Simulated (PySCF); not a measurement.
# Predicted spectroscopic data

- J: B3LYP/pcJ-1 (spin–dipole term left out of most H,H and C,H couplings)
- σ from GIAO-PBE0/pcSseg-1
- coordinates at the PBE0-D3(BJ)/def2-SVP level
- program: PySCF
- no solvent, equivalent nuclei averaged, relativity neglected, a single conformation

Scale: TMS for 1H (σref 31.27) and 13C (σref 184.41) (reference shieldings calculated alike). Multiplet labels drop J under 1 Hz and among equivalent protons, and merge close values. Unscaled 3J(H,H) run several per cent high. Where no couplings were computed, multiplicities follow the n + 1 count of equivalent neighbours, and m marks all less simple cases (inequivalent or close neighbours, rings, F or P nearby). Carbons bonded to boron are broad in practice. Shifts are as computed. Against solution values, carbons near 30 ppm lie about +2 ppm off and those near 130 ppm about +5 ppm. Of 1211 compounds with measured shifts, 218 miss one by over three times the rms of a fit or turn the order of signals round; such compounds aren't used in these exercises. Across acyclic CH2–CH2 and CH–CH2 bonds, 3J(H,H) assumes equally populated rotamers.

**1.** methyl propyl ketone (CCCC(C)=O, C5H10O). 1H NMR (600 MHz, computed): δ 2.09 (s, 3H), 2.08 (t, J = 7.8 Hz, 2H), 1.40 (qt, J = 8.5, 7.8 Hz, 2H), 0.92 (t, J = 8.5 Hz, 3H). 13C{1H} NMR (computed): δ 209.6 (C), 46.7 (CH2), 30.9 (CH3), 18.8 (CH2), 15.1 (CH3).

**2.** SMILES O1B(n2cccc2)OCC1, C6H8BNO2. 1H NMR (600 MHz, computed): δ 7.08 (m, 2H), 6.42 (m, 2H), 4.33 (s, 4H). 13C{1H} NMR (computed): δ 127.0, 118.2, 68.3.

**3.** `c1c([Si](Cl)(Cl)Cl)cccc1`, C6H5Cl3Si. 1H NMR (600 MHz, computed): δ 7.83 (d, 2H), 7.63 (m, 1H), 7.58 (m, 2H). 13C{1H} NMR (computed): δ 139.3, 138.6, 137.1, 133.9.

Wall-clock times: B3LYP/pcJ-1 indirect spin-spin coupling (16 atoms), 39 s; PBE0/pcSseg-1 NMR shielding (3 runs, 15 to 18 atoms), 13 to 45 s each. They ran on one thread of Arm Neoverse V1 (where recorded). Each time covers all that its run computed. Some hosts were shared with other jobs.
